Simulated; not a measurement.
Total energies of W(CH)(NH2)3 (CH7N3W) from the program at PBE-D4/def2-TZVPD, gas phase (1 Eh = 27.2114 eV = 2625.5 kJ/mol). The reference geometry is relaxed at PBE0-D4/def2-SVP.

```xyz
12

W    -0.004   -0.015   -0.031
C    -0.189   -0.787   -1.582
H    -0.305   -1.271   -2.555
N     1.517    1.190   -0.312
H     1.875    1.792    0.429
H     2.060    1.326   -1.157
N     0.344   -1.521    1.177
H     0.400   -2.506    0.947
H     0.498   -1.389    2.175
N    -1.730    0.876    0.232
H    -1.935    1.423    1.066
H    -2.532    0.882   -0.388
```

| state | geometry | energy (Eh) |
| --- | --- | --- |
| charge 0 singlet | reference | -273.62452 |
| charge -1 doublet | reference | -273.60749 |
| charge -1 doublet | relaxed at PBE0-D4/def2-SVPD | -273.60916 |

In the def2 sets W takes a core potential; there is no spin–orbit coupling.

Task: Work out the vertical electron affinity, to the doublet.

Result: E(charge 0 singlet) − E(charge -1 doublet) = -273.62452 − (-273.60749) = -0.01703 Eh = -0.46 eV; negative, so the extra electron isn't bound.

Task: How much does the charge -1 doublet relax, and what is the adiabatic electron affinity?

Result: Relaxation: -273.60749 − (-273.60916) = 0.00167 Eh = 0.05 eV. Adiabatic electron affinity: -0.01536 Eh = -0.42 eV, without zero-point energy. 

The restricted singlet is unstable towards broken spin symmetry in Hartree–Fock (as tested in another run); at PBE-D4/def2-TZVPD this wasn't settled. At PBE-D4/def2-TZVPD the highest occupied level of the charge -1 doublet lies above zero (up to 2.15 eV). By energy differences it is unbound by 0.46 eV (vertical, to the charge 0 singlet, at PBE-D4/def2-TZVPD) and held by the finite basis. At PBE-D4/def2-TZVPD the highest occupied level of the relaxed charge -1 doublet lies above zero (up to 2.11 eV). By energy differences, losing it releases 0.42 eV (each at its own geometry, to the charge 0 singlet, at PBE-D4/def2-TZVPD).

Run times: 3 timed runs behind this (PBE-D4/def2-TZVPD single point; inputs of 12 atoms) needed 3 to 16 s of wall time each, on 4 threads of Arm Neoverse V1. Launch command: `dft run in.yaml --threads 4 --pin off --events-out ev --progress --plain --max-ram 4787MiB`. The hosts were shared, and the program was a development build.
